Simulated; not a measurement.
Np VI, 88 electrons, occupied as [Rn] 5f2.

Calculated with a radial shooting solver on a logarithmic mesh with Libxc functionals: Dirac Kohn-Sham, PBE, spin-unpolarised, spherical densities, finite nucleus; open shells are shared between the two j in proportion to 2j + 1; Fermi nuclear charge, rms radius 5.7436 fm.

Energy parts (eV):
part                       energy
total                  -785200.33
kinetic                 965832.80
electron-nucleus      -2025144.41
Hartree                 287338.72
exchange-correlation    -13227.43

Orbitals (lengths in bohr, moments of r in powers of bohr):
| orbital | occ. | eigenvalue (eV) | <r^2> | small-component weight |
|---|---|---|---|---|
| 1s1/2 | 2 | -118791.9 | 0.0002542 | 1.30e-01 |
| 2s1/2 | 2 | -22326.36 | 0.003737 | 3.08e-02 |
| 2p1/2 | 2 | -21562.17 | 0.002566 | 3.10e-02 |
| 2p3/2 | 4 | -17523.72 | 0.003729 | 2.61e-02 |
| 3s1/2 | 2 | -5700.314 | 0.02417 | 1.06e-02 |
| 3p1/2 | 2 | -5347.306 | 0.02167 | 1.06e-02 |
| 3p3/2 | 4 | -4414.207 | 0.02778 | 9.13e-03 |
| 3d3/2 | 4 | -3848.449 | 0.02082 | 9.02e-03 |
| 3d5/2 | 6 | -3660.207 | 0.02244 | 8.66e-03 |
| 4s1/2 | 2 | -1505.411 | 0.1118 | 3.86e-03 |
| 4p1/2 | 2 | -1344.769 | 0.1113 | 3.77e-03 |
| 4p3/2 | 4 | -1100.109 | 0.1386 | 3.21e-03 |
| 4d3/2 | 4 | -842.5748 | 0.1376 | 3.00e-03 |
| 4d5/2 | 6 | -797.7034 | 0.1462 | 2.86e-03 |
| 4f5/2 | 6 | -459.1899 | 0.1390 | 2.52e-03 |
| 4f7/2 | 8 | -447.3808 | 0.1433 | 2.47e-03 |
| 5s1/2 | 2 | -380.9327 | 0.4765 | 1.26e-03 |
| 5p1/2 | 2 | -317.7831 | 0.5156 | 1.16e-03 |
| 5p3/2 | 4 | -258.7989 | 0.6402 | 9.74e-04 |
| 5d3/2 | 4 | -165.5058 | 0.7994 | 7.84e-04 |
| 5d5/2 | 6 | -156.6100 | 0.8508 | 7.43e-04 |
| 6s1/2 | 2 | -101.4290 | 2.148 | 3.35e-04 |
| 6p1/2 | 2 | -81.7661 | 2.568 | 2.82e-04 |
| 6p3/2 | 4 | -70.2913 | 3.202 | 2.29e-04 |
| 5f5/2 | 0.857143 | -57.5888 | 1.714 | 3.93e-04 |
| 5f7/2 | 1.14286 | -56.3833 | 1.775 | 3.81e-04 |

The highest occupied level is 5f7/2 at -56.383 eV. The electron density at the nucleus is 6.755e+06 e/bohr^3.

The calculation behind this needed 0.26 s of wall time on one thread (processor not recorded).
